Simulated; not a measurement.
Saddle point of CH6ClFSi, singlet (SiH₂ClF ([F][SiH2][Cl]) + CH₄ → CH₅ClSi ([CH3][SiH2][Cl]) + HF; bonds formed: Si1–C7, F2–H6; bonds broken: Si1–F2, H6–C7), PBE0-D4/def2-TZVP structure:

```json
{"atom": "Si1", "x (Å)": "-0.8718", "y (Å)": "0.4898", "z (Å)": "-0.0909"}
{"atom": "F2", "x (Å)": "-1.1936", "y (Å)": "-1.3328", "z (Å)": "-0.5335"}
{"atom": "H3", "x (Å)": "-1.2519", "y (Å)": "0.8394", "z (Å)": "-1.4669"}
{"atom": "H4", "x (Å)": "-1.8004", "y (Å)": "0.3284", "z (Å)": "1.0369"}
{"atom": "Cl5", "x (Å)": "-0.0636", "y (Å)": "2.3713", "z (Å)": "0.4702"}
{"atom": "H6", "x (Å)": "-0.0169", "y (Å)": "-1.0667", "z (Å)": "-0.2214"}
{"atom": "C7", "x (Å)": "1.0168", "y (Å)": "-0.3804", "z (Å)": "0.1451"}
{"atom": "H8", "x (Å)": "1.1929", "y (Å)": "-0.1004", "z (Å)": "1.1809"}
{"atom": "H9", "x (Å)": "1.5707", "y (Å)": "0.2527", "z (Å)": "-0.5440"}
{"atom": "H10", "x (Å)": "1.4180", "y (Å)": "-1.4013", "z (Å)": "0.0237"}
```

Energies are electronic, without zero-point energy. Barriers and step energies count from the start structure reached by relaxing down the imaginary mode; all methods use the PBE0-D4 structures, on which another method's saddle can fall below an end. Program: an electronic-structure code. Basis: def2-TZVPP, with def2-QZVPP for the basis limit. Cores are frozen in the correlated methods. B3LYP uses VWN-RPA correlation. Extrapolation: Hartree–Fock as exp(−7.88 √X), correlation as X^−2.97.

| method | barrier (kcal/mol) | step energy (kcal/mol) |
| --- | --- | --- |
| SPW92 | 47.70 | 26.60 |
| PBE-D4 | 58.19 | 28.66 |
| BLYP-D4 | ? | 32.03 |
| r2SCAN-D4 | 63.53 | 32.09 |
| B97M-V | 69.57 | 33.08 |
| PBE0-D4 | 62.97 | 29.39 |
| B3LYP-D4 | ? | 32.55 |
| r2SCAN0-D4 | 66.38 | 31.89 |
| BHLYP-D4 | 74.69 | 34.01 |
| CAM-B3LYP-D4 | 69.25 | 33.39 |
| wB97X-V | 67.64 | 32.03 |
| wB97M-V | 66.29 | 31.74 |
| B2PLYP | ? | 33.42 |
| PBE-QIDH | 66.96 | 30.90 |
| RPA on PBE | 70.34 | 32.58 |
| HF | 91.29 | 38.10 |
| MP2 | 68.10 | 31.81 |
| CCSD | 73.50 | 32.61 |
| CCSD(T) | 70.13 | 31.83 |

(1) Fill in the withheld barriers. (To be estimated.)

The T1 diagnostic stays at or below 0.011.

Results:

(1) Computed: B2PLYP 70.65; B3LYP-D4 68.88; BLYP-D4 65.71 kcal/mol. Each is the energy of the saddle less that of the start structure, by the same method.

For comparison, the barrier by CCSD(T) at an estimated basis limit (MP2 extrapolated from triple and quadruple zeta, plus CCSD(T) − MP2 in triple zeta) is 69.26 kcal/mol.

Labels in which every atom is bracketed show which atoms are joined, not bond orders.

For scale, one of the runs: CCSD(T)/def2-TZVPP, 230 basis functions, launched by `dft run in.yaml --threads 3 --pin off --events-out ev --progress --plain --max-ram 6092MiB`. The run took 52 s on 3 CPU threads of an Intel Xeon (shared host), with 4.1 GiB of host memory at its peak.
